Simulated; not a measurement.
A run on C₂H₈ClNO₂Zr (`C[O][Zr]([NH2])([Cl])[O]C`) with other settings.

```yaml
crystal:
  periodic: [false, false, false]
  atoms:
    - {symbol: C, position_ang: [-0.914855, -2.678111, -0.590588]}
    - {symbol: O, position_ang: [-0.381988, -1.402307, -0.734654]}
    - {symbol: Zr, position_ang: [0.158477, 0.426181, -0.783848]}
    - {symbol: N, position_ang: [2.151682, 0.453392, -1.170881]}
    - {symbol: Cl, position_ang: [-1.060189, 1.529076, -2.524424]}
    - {symbol: O, position_ang: [-0.115081, 1.384054, 0.842611]}
    - {symbol: C, position_ang: [-0.459395, 1.989279, 2.045677]}
    - {symbol: H, position_ang: [-1.677636, -2.860097, -1.354259]}
    - {symbol: H, position_ang: [-1.374901, -2.798343, 0.395676]}
    - {symbol: H, position_ang: [-0.128674, -3.432169, -0.699353]}
    - {symbol: H, position_ang: [2.798474, 1.172681, -0.878084]}
    - {symbol: H, position_ang: [2.662545, -0.256115, -1.677884]}
    - {symbol: H, position_ang: [-1.005284, 2.919794, 1.860210]}
    - {symbol: H, position_ang: [0.440248, 2.224073, 2.623825]}
    - {symbol: H, position_ang: [-1.093432, 1.328591, 2.645996]}
basis:
  gaussian: {orbitals: def2-SVP, final_grid: {core_spheres: 8, valence_spheres: 7, degree: 23}}
total_charge: 1
magnetization: {spin_polarized: true, initial_magnetization: 1}
hamiltonian: {xc: {name: r2SCAN0}, dispersion: d3bjatm}
output: {forces: true}
```

```sh
$ dft run in.yaml --threads 2 --pin off --events-out ev --progress --plain --max-ram 32768MiB --backend cpu
```

It prints (some lines left out):

```
Functional definition: r2SCAN0
1594 factors; integrals over basis functions are off by at most 1.5e-3 eV
mean field evaluation 1: about -21547.8222 eV, gradient 7.4e1 eV
mean field evaluation 2: about -21406.0920 eV, gradient 1.9e2 eV
mean field evaluation 4: about -21565.8646 eV, gradient 3.3e1 eV
mean field evaluation 8: about -21572.3993 eV, gradient 1.2e0 eV
mean field evaluation 16: about -21572.7484 eV, gradient 2.1e-2 eV
mean field -21572.74843904 eV, -792.7838826007 hartree, gradient 6.1e-5 eV, S^2 0.764547; 5 other end points of the search recorded, 0 dependent functions left out
reference -21572.74847679 eV, -792.7838839879 hartree; 36, 35 occupied and 123, 124 virtual orbitals, 1594 factors
Total energy: -21572.86606542 eV, -792.7882052903 hartree
Atom 0 at    -0.914855    -2.678111    -0.590588 Å, force    -0.357328    -0.296788     0.071083 eV/Å
Atom 1 at    -0.381988    -1.402307    -0.734654 Å, force     0.805968     0.992598    -0.019399 eV/Å
Atom 2 at     0.158477     0.426181    -0.783848 Å, force    -5.169403    -0.031926     0.922678 eV/Å
Atom 3 at     2.151682     0.453392    -1.170881 Å, force     2.479251    -0.038814    -0.348513 eV/Å
Atom 4 at    -1.060189     1.529076    -2.524424 Å, force     0.593616    -0.294539     0.418928 eV/Å
Atom 5 at    -0.115081     1.384054     0.842611 Å, force     0.660159    -0.609238    -0.912289 eV/Å
Atom 6 at    -0.459395     1.989279     2.045677 Å, force    -0.308724     0.193156     0.298965 eV/Å
Atom 7 at    -1.677636    -2.860097    -1.354259 Å, force     0.001307     0.041941    -0.078109 eV/Å
Atom 8 at    -1.374901    -2.798343     0.395676 Å, force     0.027210     0.044353     0.068949 eV/Å
Atom 9 at    -0.128674    -3.432169    -0.699353 Å, force     0.116664     0.006470    -0.021743 eV/Å
Atom 10 at     2.798474     1.172681    -0.878084 Å, force     0.556535     0.488188     0.098248 eV/Å
Atom 11 at     2.662545    -0.256115    -1.677884 Å, force     0.470747    -0.413467    -0.406887 eV/Å
Atom 12 at    -1.005284     2.919794     1.860210 Å, force     0.006412     0.037323    -0.072808 eV/Å
Atom 13 at     0.440248     2.224073     2.623825 Å, force     0.110635    -0.027824    -0.015159 eV/Å
Atom 14 at    -1.093432     1.328591     2.645996 Å, force     0.006951    -0.091434    -0.003944 eV/Å
Dipole moment:     1.307419    -0.347616     0.395661 e Å
```

Run time 27 s (2 threads of an AMD EPYC 7R13 on a shared host); peak host memory 0.66 GiB.
